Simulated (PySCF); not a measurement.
Molecule: SMILES CCC[SiH2]O[SiH3], C₃H₁₂OSi₂.

Cartesian coordinates in Å; atom numbers follow the order of the lines, from 1:
```xyz
18

C    -2.6680    0.6257   -0.0418
C    -1.9207   -0.6986    0.0344
C    -0.4185   -0.5087    0.2340
Si    0.4668    0.3794   -1.1946
O     2.0700    0.1950   -1.0192
Si    3.5248   -0.0603   -0.3623
H    -3.7412    0.4577   -0.1056
H    -2.4667    1.2251    0.8437
H    -2.3552    1.1916   -0.9154
H    -2.0952   -1.2646   -0.8832
H    -2.3253   -1.2852    0.8647
H    -0.2564    0.0365    1.1676
H     0.0410   -1.4913    0.3723
H     0.1624   -0.2402   -2.4864
H     0.2421    1.8269   -1.1984
H     3.4937   -1.3518    0.3252
H     4.4517   -0.0589   -1.4901
H     3.7859    1.0279    0.5789
```

Frames of a GFN2-xTB Langevin trajectory at 200 K; GIAO PBE0/pcSseg-1 shieldings in PySCF, gas phase, non-relativistic; equivalent atoms averaged within each frame.

Shifts are taken against calculated references (same method and geometry level): 13C (σ = 186.93 ppm), 29Si (σ = 349.16 ppm), 1H (σ = 31.72 ppm) vs TMS; H2O for 17O (σ = 336.08 ppm). The references are static minima.

How do the shifts (ppm) fluctuate along the trajectory?

## Answers


```csv
time (fs),C2,C3,C1,Si4,Si6,O5,H16/H17/H18,H14/H15,H10/H11,H12/H13
optimised geometry,21.3,20.4,19.3,-18.3,-45.3,5.5,5.10,5.26,1.62,1.14
250,18.0,17.5,15.0,-22.2,-47.6,11.6,5.47,4.80,1.74,0.94
425,15.9,22.0,25.9,-22.9,-47.0,12.0,5.64,5.06,1.53,0.94
625,18.0,16.5,20.6,-24.2,-36.9,0.7,5.11,4.94,1.53,1.02
800,27.8,17.5,18.4,-2.9,-42.0,10.4,4.96,4.97,2.93,0.65
1000,23.8,23.9,19.9,-22.1,-40.6,7.0,5.31,5.06,2.38,1.62
mean of frames,20.7,19.5,20.0,-18.9,-42.8,8.3,5.30,4.97,2.02,1.03
standard deviation,5.0,3.3,4.0,9.0,4.5,4.7,0.27,0.11,0.62,0.36
```

5 frames give an uncertainty of the mean of about the standard deviation over 2.2 at best, since frames this close in time may not be independent; classical motion lacks zero-point vibration, and the reference would need the same averaging.

Timing: 6 timed runs behind this (PBE0/pcSseg-1 NMR shielding; inputs of 18 atoms) took 20 s of wall time each, on one thread of Arm Neoverse V1 (where recorded). Some hosts were shared with other jobs, which can slow a run.
